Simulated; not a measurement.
`CC(N)S` and `NBC(N)S` differ in one atom or group.

PBE0-D4/def2-TZVP geometries, multiplicity 1. Each molecule was computed in one conformer, which needn't be the lowest.

```tsv
property	`CC(N)S`
size of the dipole moment (PBE/def2-TZVPP) / D	2.63
LUMO energy (ωB97M-V/def2-TZVPP) / eV	2.11
size of the dipole moment (ωB97M-V/def2-TZVPP) / D	2.69
zero-point energy (PBE0-D4/def2-TZVP) / kJ/mol	242.4
LUMO energy (PBE/def2-TZVPP) / eV	-0.46
HOMO energy (ωB97M-V/def2-TZVPP) / eV	-8.96
```

Task: What does the change do to each property? (Estimate.)

Result: the program gave:
```json
{"property": "size of the dipole moment (PBE/def2-TZVPP) / D", "`NBC(N)S`": "3.48", "shift": "0.85"}
{"property": "LUMO energy (ωB97M-V/def2-TZVPP) / eV", "`NBC(N)S`": "1.79", "shift": "-0.32"}
{"property": "size of the dipole moment (ωB97M-V/def2-TZVPP) / D", "`NBC(N)S`": "3.57", "shift": "0.88"}
{"property": "zero-point energy (PBE0-D4/def2-TZVP) / kJ/mol", "`NBC(N)S`": "248.3", "shift": "5.9"}
{"property": "LUMO energy (PBE/def2-TZVPP) / eV", "`NBC(N)S`": "-0.87", "shift": "-0.41"}
{"property": "HOMO energy (ωB97M-V/def2-TZVPP) / eV", "`NBC(N)S`": "-8.64", "shift": "0.32"}
```

With PBE0 the HOMO rises by 0.29 eV and the LUMO falls by 0.41 eV, so the gap narrows by about 0.70 eV. PBE moves the HOMO by 0.27 eV and ωB97M-V by 0.32 eV. The zero-point energy changes by 5.9 kJ/mol with +3 modes. Dipoles are sizes alone; their direction can turn.

Positive LUMOs are unbound, so they and the gaps depend on the basis.

Wall-clock times of runs on species here (11 to 12 atoms): PBE0-D4/def2-TZVPP single point (2 runs), 3.2 to 4 s each; B97M-V/def2-TZVPP single point (2 runs), 9.5 to 13 s each; wB97M-V/def2-TZVPP single point (2 runs), 12 to 16 s each; PBE0-D4/def2-TZVP relaxation (2 runs), 32 to 43 s each; PBE0-D4/def2-TZVP vibrational analysis (2 runs), 2.5 to 3.2 min each. They ran on 2 to 4 threads of Arm Neoverse V1 (where recorded). Some hosts were shared, and the program was a development build.
